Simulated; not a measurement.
Results of a calculation; reference values are marked as such.
All-electron atom: neutral meitnerium in [Rn] 5f14 6d7 7s2 (a chosen configuration; the ground configuration is not known).

Level of theory: Dirac Kohn-Sham, revPBE, spin-unpolarised, spherical densities, point nucleus; open shells fill j = l - 1/2 first (a radial shooting solver on a logarithmic mesh with Libxc functionals).

Energy parts (eV):
total: -1199172.99
kinetic: 1693869.17
electron-nucleus: -3305990.00
Hartree: 431131.52
exchange-correlation: -18183.68

Orbitals (lengths in bohr, moments of r in powers of bohr; r(90%) holds 90 % of the orbital's charge):
[
 {"orbital": "1s1/2", "occ.": "2", "eigenvalue (eV)": "-178939.7", "r(90%)": "0.0195"},
 {"orbital": "2s1/2", "occ.": "2", "eigenvalue (eV)": "-35876.05", "r(90%)": "0.0681"},
 {"orbital": "2p1/2", "occ.": "2", "eigenvalue (eV)": "-34715.68", "r(90%)": "0.0578"},
 {"orbital": "2p3/2", "occ.": "4", "eigenvalue (eV)": "-25378.60", "r(90%)": "0.0751"},
 {"orbital": "3s1/2", "occ.": "2", "eigenvalue (eV)": "-9525.097", "r(90%)": "0.166"},
 {"orbital": "3p1/2", "occ.": "2", "eigenvalue (eV)": "-9011.139", "r(90%)": "0.159"},
 {"orbital": "3p3/2", "occ.": "4", "eigenvalue (eV)": "-6766.488", "r(90%)": "0.190"},
 {"orbital": "3d3/2", "occ.": "4", "eigenvalue (eV)": "-6035.901", "r(90%)": "0.169"},
 {"orbital": "3d5/2", "occ.": "6", "eigenvalue (eV)": "-5641.342", "r(90%)": "0.177"},
 {"orbital": "4s1/2", "occ.": "2", "eigenvalue (eV)": "-2671.321", "r(90%)": "0.344"},
 {"orbital": "4p1/2", "occ.": "2", "eigenvalue (eV)": "-2431.619", "r(90%)": "0.343"},
 {"orbital": "4p3/2", "occ.": "4", "eigenvalue (eV)": "-1799.341", "r(90%)": "0.402"},
 {"orbital": "4d3/2", "occ.": "4", "eigenvalue (eV)": "-1447.110", "r(90%)": "0.399"},
 {"orbital": "4d5/2", "occ.": "6", "eigenvalue (eV)": "-1342.634", "r(90%)": "0.415"},
 {"orbital": "4f5/2", "occ.": "6", "eigenvalue (eV)": "-879.5617", "r(90%)": "0.399"},
 {"orbital": "4f7/2", "occ.": "8", "eigenvalue (eV)": "-849.1926", "r(90%)": "0.406"},
 {"orbital": "5s1/2", "occ.": "2", "eigenvalue (eV)": "-668.1933", "r(90%)": "0.673"},
 {"orbital": "5p1/2", "occ.": "2", "eigenvalue (eV)": "-564.9610", "r(90%)": "0.693"},
 {"orbital": "5p3/2", "occ.": "4", "eigenvalue (eV)": "-388.4926", "r(90%)": "0.812"},
 {"orbital": "5d3/2", "occ.": "4", "eigenvalue (eV)": "-244.0003", "r(90%)": "0.882"},
 {"orbital": "5d5/2", "occ.": "6", "eigenvalue (eV)": "-218.7856", "r(90%)": "0.920"},
 {"orbital": "5f5/2", "occ.": "6", "eigenvalue (eV)": "-51.2895", "r(90%)": "1.17"},
 {"orbital": "5f7/2", "occ.": "8", "eigenvalue (eV)": "-46.3855", "r(90%)": "1.20"},
 {"orbital": "6s1/2", "occ.": "2", "eigenvalue (eV)": "-111.5432", "r(90%)": "1.41"},
 {"orbital": "6p1/2", "occ.": "2", "eigenvalue (eV)": "-76.7074", "r(90%)": "1.54"},
 {"orbital": "6p3/2", "occ.": "4", "eigenvalue (eV)": "-43.1819", "r(90%)": "1.91"},
 {"orbital": "6d3/2", "occ.": "4", "eigenvalue (eV)": "-6.9333", "r(90%)": "2.93"},
 {"orbital": "6d5/2", "occ.": "3", "eigenvalue (eV)": "-4.7665", "r(90%)": "3.27"},
 {"orbital": "7s1/2", "occ.": "2", "eigenvalue (eV)": "-8.0248", "r(90%)": "3.97"},
 {"orbital": "7p1/2", "occ.": "0", "eigenvalue (eV)": "-2.3673", "r(90%)": "5.81"}
]

The highest occupied level is 6d5/2 at -4.767 eV. Summed over all electrons, <r^2> = 81.95 bohr^2, which gives a Langevin (diamagnetic) susceptibility term of -64.9 x 10^-6 cm^3/mol. The density falls to 0.001 e/bohr^3 at r = 4.54 bohr.

Cost: the calculation behind this took 0.33 s on one thread (processor not recorded).
